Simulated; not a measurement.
Polarisabilities and homonuclear dispersion coefficients (atomic units). All-electron calculation, scalar-relativistic Kohn-Sham, LDA (Slater exchange, Perdew-Wang correlation), spin-polarised, spherical densities, finite nucleus; open shells are filled with parallel spins first (spin-orbit coupling, left out, can overturn this in heavy ions); Fermi nuclear charge, rms radius of each element as measured or else 0.836 A^(1/3) + 0.57 fm. Program: a radial shooting solver on a logarithmic mesh with Libxc functionals. Response by self-consistent Sternheimer equations with the Hartree and adiabatic LDA kernel, the relativistic mass of each level held fixed and spin-orbit coupling left out. For heavy and open-shell atoms this level of theory can miss by tens of per cent. "Uncoupled" leaves out the induced potential. Quadrupole and octupole values are given only where no p, d or f shell is open.

species      configuration  alpha1 (bohr^3)  alpha1, uncoupled  alpha2 (bohr^5)  alpha3 (bohr^7)     C6      C8  recommended alpha1
Es+          [Rn] 5f11 7s1            47.07              78.89                -                -  411.5       -                   -
Es2+             [Rn] 5f11            10.54              26.28                -                -  75.41       -                   -
Ra+               [Rn] 7s1            94.72              127.6             2672            29880   1057  103300                   -
Ra                [Rn] 7s2            218.4              377.9             6990           188400   4159  619100           246 +/- 4
Mo+               [Kr] 4d5            22.34              32.30                -                -  146.2       -                   -
Ga       [Ar] 3d10 4s2 4p1            59.53              79.67                -                -  486.3       -            50 +/- 3

Recommended values: Schwerdtfeger and Nagle, table of static dipole polarisabilities (2023 update), measured or computed.

Timing: 6 timed runs behind this took 1.6 to 6.1 s of wall time each (median 4 s), on one thread (processor not recorded).
